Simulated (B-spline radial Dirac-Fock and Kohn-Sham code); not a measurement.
## No⁷²⁺: scattering cross sections and density moments

System: the No⁷²⁺ ion, [Ar] 3d10 4s2.

Model: Dirac-Fock densities. Program: a radial finite-basis atomic code.

* Sum of ⟨r⟩: 3.067 bohr
* Sum of ⟨r²⟩: 0.4657 bohr²
* Sum of ⟨1/r⟩: 771.74 per bohr
* Langevin diamagnetic susceptibility: -0.369 × 10⁻⁶ cm³/mol
* Lamb shielding (α²/3)Σ⟨1/r⟩: 13700 ppm

Coherent scattering is the Thomson cross section weighted by f₀², without anomalous dispersion; incoherent scattering is Klein-Nishina weighted by S. The Lamb formula is the non-relativistic shielding expression. Electron correlation is left out. A dash stands where the photon energy is too low for the impulse approximation behind that column.

| hν (keV) | coherent (b) | incoherent (b) | incoherent per electron (b) |
| --- | --- | --- | --- |
| 5 | 587.8 | – | – |
| 8.0478 | 571.2 | – | – |
| 10 | 557.2 | – | – |
| 17.4793 | 487.5 | – | – |
| 20 | 461.0 | – | – |
| 50 | 212.9 | 5.685 | 0.190 |
| 100 | 82.29 | 8.379 | 0.279 |
| 500 | 5.536 | 7.877 | 0.263 |

Incoherent scattering overtakes coherent scattering between 100 and 500 keV.

Values without a named source are computed, but for edge energies of neutral atoms, which are taken from tables.
